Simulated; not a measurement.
Reactions of C2H5InO, SMILES `C[C](=O)[InH2]`.

Program: an electronic-structure code. Geometries: PBE0-D4/def2-TZVP. ΔE: electronic, gas phase. CCSD(T)/CBS adds triple-zeta CCSD(T) − MP2 to the extrapolated MP2 energy (def2 sets, frozen cores). This one scheme is used for every species. DFT in def2-TZVPP. Open shells (•) are unrestricted, without spin–orbit coupling. Elements past krypton have def2 core potentials. For Br, Ga, Ge, In, Se outer-core shells are correlated without core-valence functions, which leaves a few kJ/mol of doubt a bond. Scalar relativity is left out up to krypton. Each species was taken in one conformer, which may not be the lowest.

```csv
reaction,CCSD(T)/CBS(def2) (kJ/mol)
`C[C](=O)[InH2]` + `N=C=O` → `O=C=[N][InH2]` + `CC=O`,-108
`C[C](=O)[InH2]` + H₂Se → `CC(=O)[SeH]` + `[InH3]`,?
`C[C](=O)[InH2]` + `CC(C)(C)N` → `CC(C)(C)[NH][InH2]` + `CC=O`,-52
`C[C](=O)[InH2]` + `OB(O)O` → `COB(O)O` + `O=[CH][InH2]`,97
`C[C](=O)[InH2]` + `[NH2][GaH][OH]` → `[OH][GaH][NH][InH2]` + `CC=O`,-64
`C[C](=O)[InH2]` + HBr → `[Br][InH2]` + `CC=O`,?
`C[C](=O)[InH2]` + `[OH][GeH]([OH])[OH]` → `C[O][GeH]([OH])[OH]` + `O=[CH][InH2]`,99
`C[C](=O)[InH2]` + `BC` → `BCC(C)=O` + `[InH3]`,-7
`C[C](=O)[InH2]` + H–F → `[F][InH2]` + `CC=O`,?
`C[C](=O)[InH2]` → `C[C]=O`• + `[InH2]`•,226
```

(1) Fill in the missing values. (Estimate.)

Largest T1 diagnostic: 0.019, for `C[C]=O`•.

## Answers

(1) The calculation gave: `C[C](=O)[InH2]` + H₂Se → `CC(=O)[SeH]` + `[InH3]`: -13.9 kJ/mol; `C[C](=O)[InH2]` + HBr → `[Br][InH2]` + `CC=O`: -173.9 kJ/mol; `C[C](=O)[InH2]` + H–F → `[F][InH2]` + `CC=O`: -99.1 kJ/mol.

Wall times of runs on species here (2 to 18 atoms): PBE0-D4/def2-TZVPP single point (24 runs), 0.15 to 7 s each on 2 to 4 threads, plus one NVIDIA H100 GPU for one of the runs; PBE0-D4/def2-TZVP vibrational analysis (22 runs), 1.2 s to 5.1 min each on 2 to 4 threads. They ran on various AMD EPYC, Arm Neoverse and Intel Xeon processors (where recorded). Some hosts and some GPUs were shared with other jobs. The program was a development build.
